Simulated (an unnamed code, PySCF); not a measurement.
In2(mu-F)2(Me)4 (C4H12F2In2), SMILES [F][In]([CH3])[CH3].[CH3][In]([F])[CH3] (of the two monomers; the molecule is their bridged dimer), neutral, multiplicity 1.

Geometry: PBE0-D3(BJ)/def2-SVP. The isomer is the one that the SMILES or the coordinates give; other isomers of the formula were not compared. The def2 effective core potentials stand for the cores of In; spin–orbit coupling is left out.

Vertical ionisation energy (IE) and electron affinity (EA) in eV. Rows of orbital energies are one-electron estimates. Where ΔSCF, EOM or ADC give a negative EA the extra electron is unbound and the value depends on the basis.

```
level                                                                  IE     EA
-------------------------------------------------------------------  ----  -----
−ε(HOMO), −ε(LUMO), M06-2X/def2-SVP (PySCF)                          8.49  -0.60
−ε(HOMO), −ε(LUMO), PBE/def2-SVP (PySCF)                             6.14   0.69
ΔSCF, PBE0/def2-SVPD (unnamed code), final states of multiplicity 2 and 2  9.01  -0.46
ΔSCF, PBE/def2-SVPD (unnamed code), final states of multiplicity 2 and 2   8.52  -0.25
```

### Question
What vertical singlet–triplet gap does ΔSCF give with PBE0/def2-SVPD (unnamed code) and with PBE/def2-SVPD (unnamed code)? (Estimate from the structure and the level; the computed values follow.)

### Answer
5.43 and 5.01 eV (triplet above singlet where positive).
